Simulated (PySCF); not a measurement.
## C3H12O2Si2

C3H12O2Si2 is a molecule drawn to mimic a surface site (built as: C site whose three back bonds go to OSiH3, CH3, CH2SiH3; end group OH), neutral, singlet. The structure, one conformer, was relaxed in the gas phase by PBE0-D3(BJ)/def2-SVP. No frequency run checks that it is a minimum.

SMILES: CC(O)(C[SiH3])O[SiH3]

```xyz
19

C     0.336    0.269   -0.420
O    -0.666    0.537    0.544
Si   -1.370    2.051    0.715
C    -0.311   -0.148   -1.729
C     1.234   -0.812    0.177
Si    0.302   -2.229    1.025
O     1.051    1.444   -0.697
H    -2.515    1.823    1.639
H    -1.869    2.596   -0.582
H    -0.435    3.036    1.338
H     0.459   -0.363   -2.482
H    -0.938   -1.037   -1.582
H    -0.942    0.672   -2.101
H     1.919   -1.201   -0.592
H     1.859   -0.354    0.965
H    -0.809   -2.742    0.168
H    -0.241   -1.805    2.346
H     1.265   -3.352    1.255
H     1.650    1.612    0.040
```
Atoms count from 1 in this order.

Shieldings: GIAO PBE0/pcSseg-1. Shifts are against computed references at the same level: C TMS (σ 184.4 ppm), H TMS (σ 31.27 ppm), Si TMS (σ 352.0 ppm). Core levels by delta-SCF with SCAN, pcX-2 on the ionised atom and pcseg-1 elsewhere, spin-free X2C; from the vacuum level, for chosen atoms.

Task: Give the shieldings and core levels atom by atom.

Result: 
```json
{"atoms": "C1", "bonded to": "2 C + 2 O", "σ (ppm)": "85.3", "δ (ppm)": "99.1", "core level (eV)": "1s 293.77"}
{"atoms": "O2", "bonded to": "1 C + 1 Si", "σ (ppm)": "236.8", "δ (ppm)": "-", "core level (eV)": "1s 537.80"}
{"atoms": "Si3", "bonded to": "1 O + 3 H", "σ (ppm)": "396.1", "δ (ppm)": "-44.1", "core level (eV)": "-"}
{"atoms": "C4", "bonded to": "1 C + 3 H", "σ (ppm)": "159.3", "δ (ppm)": "25.1", "core level (eV)": "1s 290.62"}
{"atoms": "C5", "bonded to": "1 C + 1 Si + 2 H", "σ (ppm)": "155.1", "δ (ppm)": "29.3", "core level (eV)": "1s 290.37"}
{"atoms": "Si6", "bonded to": "1 C + 3 H", "σ (ppm)": "420.3", "δ (ppm)": "-68.3", "core level (eV)": "-"}
{"atoms": "O7", "bonded to": "1 C + 1 H", "σ (ppm)": "197.7", "δ (ppm)": "-", "core level (eV)": "1s 538.88"}
{"atoms": "H8 H9 H10", "bonded to": "1 Si", "σ (ppm)": "26.57", "δ (ppm)": "4.70", "core level (eV)": "-"}
{"atoms": "H11 H12 H13", "bonded to": "1 C", "σ (ppm)": "29.81", "δ (ppm)": "1.46", "core level (eV)": "-"}
{"atoms": "H14", "bonded to": "1 C", "σ (ppm)": "29.97", "δ (ppm)": "1.30", "core level (eV)": "-"}
{"atoms": "H15", "bonded to": "1 C", "σ (ppm)": "30.35", "δ (ppm)": "0.92", "core level (eV)": "-"}
{"atoms": "H16 H17 H18", "bonded to": "1 Si", "σ (ppm)": "27.40", "δ (ppm)": "3.87", "core level (eV)": "-"}
{"atoms": "H19", "bonded to": "1 O", "σ (ppm)": "29.74", "δ (ppm)": "1.52", "core level (eV)": "-"}
```

Values are those of this one static structure, with the three H of a rotating XH3 group averaged; atoms that internal rotation interchanges would show their mean in an NMR spectrum.

Task: Which of O2, O7 holds its core electrons tightest, and by how much against the loosest?

Result: O7 (bonded to 1 C + 1 H), by 1.08 eV over O2 (bonded to 1 C + 1 Si).

Task: By CAM-B3LYP/def2-SVPD (TDDFT singlets, Tamm-Dancoff triplets, ionisation by delta-SCF), where does absorption start, and what does vertical ionisation take?

Result: The lowest singlet lies at 7.37 eV (f 0.005), the strongest of the first 6 at 8.55 eV (f 0.034), the lowest triplet at 7.10 eV; vertical ionisation takes 10.27 eV.

Time and hardware: 3 timed runs behind this (inputs of 19 atoms) took 41 s to 8 min of wall time each, on one thread of Arm Neoverse V1. Of these: PBE0/pcSseg-1 NMR shielding, 41 s; TDDFT CAM-B3LYP/def2-SVPD, 8 min. Each time covers all that its run computed. The hosts were shared with other jobs.
